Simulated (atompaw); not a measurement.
## Scattering properties, PAW (atompaw) potential for neptunium (Np)

```
Element                 : neptunium
Generator               : atompaw 4.2.0.5
Type                    : PAW
Functional              : LDA (PW92)
Relativity              : scalar-relativistic
Frozen core             : [Xe] 4f14 5d10
Valence charge          : 15
Reference configuration : 5f5 6s2 6p6 6d0 7s2 7p0
Partial waves           : 6s (bound): rc 1.65 bohr; 7s (bound): rc 3.00 bohr; 6p (bound): rc 2.50 bohr; 7p (bound, empty): rc 3.00 bohr; 6d (bound, empty): rc 3.00 bohr; 6d channel at 1.15 Ry: rc 3.00 bohr; 5f (bound): rc 1.85 bohr; 5f channel at 0.75 Ry: rc 1.85 bohr
Local potential         : bessel scheme, radius 2.85 bohr
Core correction         : smooth core density matched at 1.55 bohr
Augmentation charge     : besselshape compensation charge, radius 2.15 bohr; PAW radius 3.00 bohr; waves and projectors: custom rrkj vanderbiltortho
```

The phase is arctan(r·u′/u) with u = r·R(r), unwrapped; energies in Ry, scanned from -5 to 5 Ry. A pole is an energy at which the radial function vanishes at the test radius. The pseudo phase is shifted by a multiple of π to meet the all-electron one at the reference energy, and phase errors are pseudo minus all-electron; the curves can meet again beyond the range given. Levels narrower than the energy grid can be missing from the lists of poles.

**Question.** For each channel, where are the poles, and over which energies does the pseudopotential scatter like the atom?

**Answer.**

```csv
channel,radius (bohr),reference energy (Ry),"poles, all-electron","poles, pseudo",unbroken range about the reference energy with phases within 0.05 rad,phase error 1 Ry above the reference energy (rad)
s,3.02,-0.29,"-3.43, 2.46","-3.43, 2.17",below 2.9,-0.015
p,3.02,-0.08,"-1.38, 4.26","-1.38, 3.86",below 4.7,-0.008
d,3.02,-0.12,0.97,0.97,below 3.4,-0.000
f,3.02,-0.11,"0.01, 4.00","0.01, 4.17",the whole range,+0.000
```

Phases in the d channel:

```
E (Ry)  all-electron  pseudo
 -5.00         1.418   1.418
 -4.52         1.409   1.409
 -4.04         1.399   1.399
 -3.56         1.386   1.386
 -3.08         1.370   1.370
 -2.60         1.349   1.349
 -2.12         1.319   1.319
 -1.64         1.273   1.273
 -1.16         1.189   1.189
 -0.68         0.976   0.976
 -0.20        -0.056  -0.056
  0.28        -1.263  -1.263
  0.76        -1.516  -1.516
  1.24        -1.625  -1.625
  1.72        -1.705  -1.705
  2.20        -1.794  -1.794
  2.68        -1.935  -1.937
  3.16        -2.290  -2.308
  3.64        -3.454  -3.526
  4.12        -4.239  -4.271
  4.60        -4.465  -4.484
```

The atompaw run behind this took 20 s of wall time on one thread (processor not recorded).
